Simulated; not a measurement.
Values are calculated unless marked as measured or tabulated.
Species: Md53+. Configuration: [Kr] 4d10 4f2.

Level of theory: Dirac Kohn-Sham, relativistic LDA (MacDonald-Vosko exchange, VWN5 correlation), spin-unpolarised, spherical densities, finite nucleus; open shells fill j = l - 1/2 first; Fermi nuclear charge, rms radius 5.89 fm (estimated from 0.836 A^(1/3) + 0.57 fm) (a radial shooting solver on a logarithmic mesh with Libxc functionals).

Energy parts (hartree):
total: -33727.1806
kinetic: 44005.7102
electron-nucleus: -84566.4103
Hartree: 7179.5160
exchange-correlation: -345.9965

Orbitals (lengths in bohr, moments of r in powers of bohr; r(max) is where P^2 peaks):
orbital  occ.  eigenvalue (hartree)       <r^4>    r(max)      <r>
1s1/2       2             -5409.246   1.197e-07  0.006827  0.01188
2s1/2       2             -1126.856  0.00001540   0.04207  0.04892
2p1/2       2             -1095.091   8.498e-06   0.02911  0.03901
2p3/2       4             -872.6789  0.00001901   0.03923  0.05046
3s1/2       2             -363.1522   0.0005302    0.1191   0.1272
3p1/2       2             -348.5094   0.0004388    0.1094   0.1187
3p3/2       4             -295.1634   0.0007727    0.1290   0.1385
3d3/2       4             -272.5369   0.0004721   0.09833   0.1187
3d5/2       6             -262.2594   0.0005506    0.1034   0.1243
4s1/2       2             -158.5026    0.008447    0.2566   0.2619
4p1/2       2             -151.7769    0.008122    0.2508   0.2570
4p3/2       4             -134.9348     0.01261    0.2835   0.2885
4d3/2       4             -124.6115     0.01132    0.2670   0.2763
4d5/2       6             -121.3942     0.01262    0.2756   0.2846
4f5/2       2             -108.8821    0.008802    0.2212   0.2570
4f7/2       0             -107.8704    0.009233    0.2246   0.2607

The highest occupied level is 4f5/2 at -2962.8 eV. For comparison, the ionisation energy in NIST's Atomic Spectra Database is 2950 eV (theoretical). In exact Kohn-Sham theory the highest level is minus the ionisation energy, but local and semilocal functionals leave it too shallow, through self-interaction and a potential that decays too fast; potentials with the right tail come closer.

Beside tabulated values, note that spin-unpolarised runs miss the spin-polarisation part of the exchange energy of open shells.

Cost: the run behind this needed 0.1 s of wall time on one thread (processor not recorded).
